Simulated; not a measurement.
Reactions of C₂H₈O₃SSi (`CCS[Si](O)(O)O`).

Isolated molecules relaxed with PBE0-D4/def2-TZVP; ΔE leaves out vibrations. CBS: MP2 limit from def2 TZ/QZ plus the TZ coupled-cluster correction, frozen cores. This one scheme is used for every species. Functionals use def2-TZVPP. B3LYP here is the variant with VWN-RPA as its local correlation; programs differ in this. Elements past krypton have def2 core potentials. For In, Se outer-core shells are correlated without core-valence functions, which leaves a few kJ/mol of doubt a bond. Scalar relativity is left out up to krypton. One conformer a species, not always the lowest.

```
                                                                    reaction  B3LYP-D4 (kJ/mol)  MP2/CBS(def2) (kJ/mol)  CCSD(T)/CBS(def2) (kJ/mol)
                            `CCS[Si](O)(O)O` + HCl → `O[Si](O)(O)Cl` + `CCS`                -40                     -40                         -41
                             `CCS[Si](O)(O)O` + NH₃ → `N[Si](O)(O)O` + `CCS`                 -3                      -1                          -5
`CCS[Si](O)(O)O` + `[OH][In]([F])[F]` → `CC[O][In]([F])[F]` + `O[Si](O)(O)S`                 34                      44                          36
       `CCS[Si](O)(O)O` + `N[Si](O)(O)O` → `O[Si](O)(O)N[Si](O)(O)O` + `CCS`                -28                     -22                         -26
               `CCS[Si](O)(O)O` + `OP[SiH3]` → `CC[SiH2]PO` + `O[Si](O)(O)S`                -40                     -43                         -42
         `CCS[Si](O)(O)O` + `CO[SiH](C)O` → `CO[SiH](C)O[Si](O)(O)O` + `CCS`                -76                     -69                         -75
                        `CCS[Si](O)(O)O` + H₂Se → `O[Si](O)(O)[SeH]` + `CCS`                  4                       0                           1
               `CCS[Si](O)(O)O` + `CO[SiH3]` → `CO[Si](O)(O)O` + `CCS[SiH3]`                -11                     -13                         -15
                             `CCS[Si](O)(O)O` + H₂S → `O[Si](O)(O)S` + `CCS`                  4                       3                           2
         `CCS[Si](O)(O)O` + `CCO[SiH2]Cl` → `CCO[Si](O)(O)O` + `CCS[SiH2]Cl`                -11                     -11                         -13
```

Largest T1 diagnostic: 0.018, for `[OH][In]([F])[F]`.

Wall-clock times of runs on species here (2 to 19 atoms): PBE0-D4/def2-TZVPP single point (23 runs), 0.2 to 13 s each on 2 to 6 threads, plus one NVIDIA H100 GPU for 5 of the runs; B3LYP-D4/def2-TZVPP single point (23 runs), 0.25 to 12 s each on 2 to 6 threads, plus one NVIDIA H100 GPU for 5 of the runs; CCSD(T)/def2-TZVPP single point (23 runs), 0.25 s to 11 min each on 2 to 6 threads, plus one NVIDIA H100 GPU for 6 of the runs; PBE0-D4/def2-TZVP vibrational analysis (17 runs), 1.5 s to 6.6 min each on 2 to 4 threads, plus one NVIDIA H100 GPU for one of the runs. They ran on various AMD EPYC, Arm Neoverse and Intel Xeon processors (where recorded). Some hosts and some GPUs were shared, so the times are rough. The program was a development build.
